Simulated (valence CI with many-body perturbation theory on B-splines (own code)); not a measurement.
Forbidden lines of Ra XXXVIII

Calculated by relativistic CI+MBPT: five valence electrons over a frozen Dirac-Fock core [Kr] 4d10, a basis of 7 s, 7 p, 7 d, 7 f, 4 g, 2 h functions for each j, with the one-electron correlation potential Σ1 (screened to all orders), the two-electron term Σ2, the three-electron term Σ3, Breit, model QED; selected single and double excitations, second order for the rest, scaled by the run's own slope (own B-spline code, finite nucleus).

The last digits are not significant, and no measured levels were compared; by estimate large intervals hold to a few tenths of a per cent, small ones and those within an open d or f shell to about a per cent. Among the levels kept, up to 960 cm⁻¹ of a level comes from second order outside the variational space, and about a tenth of that is noise between levels of different J, which matters for small intervals. Only levels of the ground parity were solved; by the run's estimate the other parity begins above the list, which can be wrong where configurations are misplaced.

Lines 51 to 100 of 120 in falling wavelength, among levels below 71.122 eV, chosen from the decays that carry over 1 % of a level's rate. Wavelengths and rates use the calculated energies. S is in atomic units (e²a₀⁴ for E2 and M2, e²a₀⁶ for E3), for M1 in squared Bohr magnetons. Weak lines are less certain than strong ones. Lines between different terms over intervals too small for the method are left out, as are lines whose strength nearly cancels. Where a level lies close to another of its J and parity, the split of strength between their lines is uncertain.

Levels are named by their leading jj configuration (3d3/2^4 stands for four electrons in 3d with j = 3/2), which in mixed levels can hold well under half, so a name can repeat and another be missing. Letters in brackets count levels of one name in rising energy.

```csv
λ vac (nm),Upper,Lower,Type,A (s⁻¹),S (a.u.)
180.2,(4f5/2^3 4f7/2^2) J=5/2 [c],(4f5/2^3 4f7/2^2) J=5/2 [a],M1,3.83e+02,4.99e-01
179.5,(4f5/2^4 4f7/2) J=11/2 [b],(4f5/2^4 4f7/2) J=9/2 [a],M1,1.27e+03,3.26e+00
176.1,(4f5/2^3 4f7/2^2) J=15/2 [a],(4f5/2^4 4f7/2) J=15/2,M1,6.42e+03,2.08e+01
175.5,(4f5/2^3 4f7/2^2) J=13/2 [a],(4f5/2^4 4f7/2) J=11/2 [a],M1,2.82e+03,7.92e+00
170.5,(4f5/2^3 4f7/2^2) J=13/2 [c],(4f5/2^4 4f7/2) J=11/2 [b],M1,1.48e+02,3.79e-01
162.3,(4f5/2^3 4f7/2^2) J=9/2 [b],(4f5/2^4 4f7/2) J=9/2 [b],M1,3.28e+03,5.21e+00
161.8,(4f5/2^3 4f7/2^2) J=9/2 [a],(4f5/2^4 4f7/2) J=9/2 [a],M1,2.58e+03,4.05e+00
160.8,(4f5/2^3 4f7/2^2) J=3/2 [b],(4f5/2^3 4f7/2^2) J=5/2 [a],M1,2.12e+03,1.30e+00
155.2,(4f5/2^3 4f7/2^2) J=5/2 [a],(4f5/2^4 4f7/2) J=3/2 [a],M1,5.16e+03,4.29e+00
153.8,(4f5/2^3 4f7/2^2) J=5/2 [d],(4f5/2^3 4f7/2^2) J=5/2 [a],M1,5.35e+02,4.33e-01
152.9,(4f5/2^3 4f7/2^2) J=7/2 [a],(4f5/2^4 4f7/2) J=7/2 [b],M1,3.85e+03,4.08e+00
149.1,(4f5/2^4 4f7/2) J=5/2,(4f5/2^5) J=5/2,M1,7.70e+03,5.68e+00
146.6,(4f5/2^4 4f7/2) J=9/2 [b],(4f5/2^4 4f7/2) J=7/2 [a],M1,9.62e+02,1.12e+00
144.1,(4f5/2^3 4f7/2^2) J=11/2 [a],(4f5/2^4 4f7/2) J=9/2 [a],M1,5.92e+03,7.88e+00
144.0,(4f5/2^3 4f7/2^2) J=11/2 [b],(4f5/2^4 4f7/2) J=9/2 [b],M1,1.48e+03,1.97e+00
143.3,(4f5/2^3 4f7/2^2) J=5/2 [a],(4f5/2^4 4f7/2) J=5/2,M1,2.40e+02,1.57e-01
138.1,(4f5/2^4 4f7/2) J=3/2 [a],(4f5/2^5) J=5/2,M1,4.37e+03,1.71e+00
137.7,(4f5/2^3 4f7/2^2) J=3/2 [a],(4f5/2^4 4f7/2) J=1/2,M1,9.56e+03,3.70e+00
136.2,(4f5/2^3 4f7/2^2) J=17/2 [a],(4f5/2^4 4f7/2) J=15/2,M1,6.94e+03,1.17e+01
130.5,(4f5/2^3 4f7/2^2) J=5/2 [b],(4f5/2^4 4f7/2) J=3/2 [a],M1,1.75e+03,8.66e-01
125.3,(4f5/2^3 4f7/2^2) J=15/2 [b],(4f5/2^4 4f7/2) J=13/2,M1,4.21e+03,4.92e+00
123.8,(4f5/2^3 4f7/2^2) J=9/2 [b],(4f5/2^4 4f7/2) J=7/2 [b],M1,4.46e+03,3.14e+00
123.4,(4f5/2^4 4f7/2) J=3/2 [b],(4f5/2^4 4f7/2) J=1/2,M1,3.25e+01,9.06e-03
123.1,(4f5/2^3 4f7/2^2) J=3/2 [a],(4f5/2^4 4f7/2) J=3/2 [a],M1,4.28e+03,1.18e+00
122.6,(4f5/2^3 4f7/2^2) J=5/2 [a],(4f5/2^4 4f7/2) J=7/2 [a],M1,3.82e+03,1.57e+00
122.0,(4f5/2^3 4f7/2^2) J=5/2 [b],(4f5/2^4 4f7/2) J=5/2,M1,1.44e+04,5.83e+00
121.3,(4f5/2^3 4f7/2^2) J=9/2 [c],(4f5/2^4 4f7/2) J=7/2 [b],M1,2.98e+03,1.97e+00
119.9,(4f5/2^3 4f7/2^2) J=7/2 [a],(4f5/2^4 4f7/2) J=9/2 [a],M1,1.55e+03,7.94e-01
119.5,(4f5/2^3 4f7/2^2) J=1/2 [a],(4f5/2^4 4f7/2) J=1/2,M1,2.70e+03,3.42e-01
118.2,(4f5/2^3 4f7/2^2) J=9/2 [b],(4f5/2^4 4f7/2) J=11/2 [a],M1,4.46e+02,2.73e-01
116.0,(4f5/2^3 4f7/2^2) J=11/2 [b],(4f5/2^4 4f7/2) J=13/2,M1,6.21e+02,4.31e-01
115.9,(4f5/2^3 4f7/2^2) J=9/2 [c],(4f5/2^4 4f7/2) J=11/2 [a],M1,1.08e+03,6.23e-01
115.5,(4f5/2^3 4f7/2^2) J=3/2 [a],(4f5/2^4 4f7/2) J=5/2,M1,7.15e+02,1.63e-01
113.7,(4f5/2^3 4f7/2^2) J=5/2 [c],(4f5/2^4 4f7/2) J=7/2 [b],M1,4.57e+03,1.49e+00
111.5,(4f5/2^3 4f7/2^2) J=7/2 [b],(4f5/2^4 4f7/2) J=9/2 [a],M1,6.06e+03,2.50e+00
111.5,(4f5/2^4 4f7/2) J=3/2 [b],(4f5/2^4 4f7/2) J=3/2 [a],M1,2.07e+03,4.27e-01
108.4,(4f5/2^3 4f7/2^2) J=1/2 [a],(4f5/2^4 4f7/2) J=3/2 [a],M1,1.33e+04,1.26e+00
108.2,(4f5/2^3 4f7/2^2) J=11/2 [b],(4f5/2^4 4f7/2) J=11/2 [a],M1,1.08e+03,6.12e-01
107.7,(4f5/2^3 4f7/2^2) J=9/2 [a],(4f5/2^4 4f7/2) J=7/2 [a],M1,1.61e+04,7.47e+00
106.7,(4f5/2^3 4f7/2^2) J=5/2 [b],(4f5/2^4 4f7/2) J=7/2 [a],M1,4.66e+03,1.26e+00
106.3,(4f5/2^3 4f7/2^2) J=13/2 [c],(4f5/2^4 4f7/2) J=13/2,M1,9.61e+02,6.00e-01
105.3,(4f5/2^4 4f7/2) J=3/2 [b],(4f5/2^4 4f7/2) J=5/2,M1,4.81e+02,8.31e-02
104.1,(4f5/2^3 4f7/2^2) J=13/2 [b],(4f5/2^4 4f7/2) J=11/2 [a],M1,2.17e+03,1.27e+00
102.6,(4f5/2^3 4f7/2^2) J=5/2 [d],(4f5/2^4 4f7/2) J=7/2 [b],M1,8.37e+02,2.01e-01
99.80,(4f5/2^3 4f7/2^2) J=13/2 [c],(4f5/2^4 4f7/2) J=11/2 [a],M1,3.80e+02,1.96e-01
99.55,(4f5/2^3 4f7/2^2) J=9/2 [c],(4f5/2^4 4f7/2) J=9/2 [a],M1,4.55e+02,1.67e-01
98.75,(4f5/2^3 4f7/2^2) J=13/2 [b],(4f5/2^4 4f7/2) J=15/2,M1,5.79e+02,2.89e-01
98.44,(4f5/2^3 4f7/2^2) J=17/2 [b],(4f5/2^4 4f7/2) J=15/2,M1,3.98e+00,2.53e-03
97.36,(4f5/2^3 4f7/2^2) J=7/2 [a],(4f5/2^4 4f7/2) J=5/2,M1,4.76e+03,1.30e+00
95.81,(4f5/2^4 4f7/2) J=7/2 [b],(4f5/2^5) J=5/2,M1,3.85e+02,1.00e-01
```

The calculation behind this took 6.2 min of wall time on one thread of Intel Xeon at 2.3 GHz. The host was shared with other jobs.
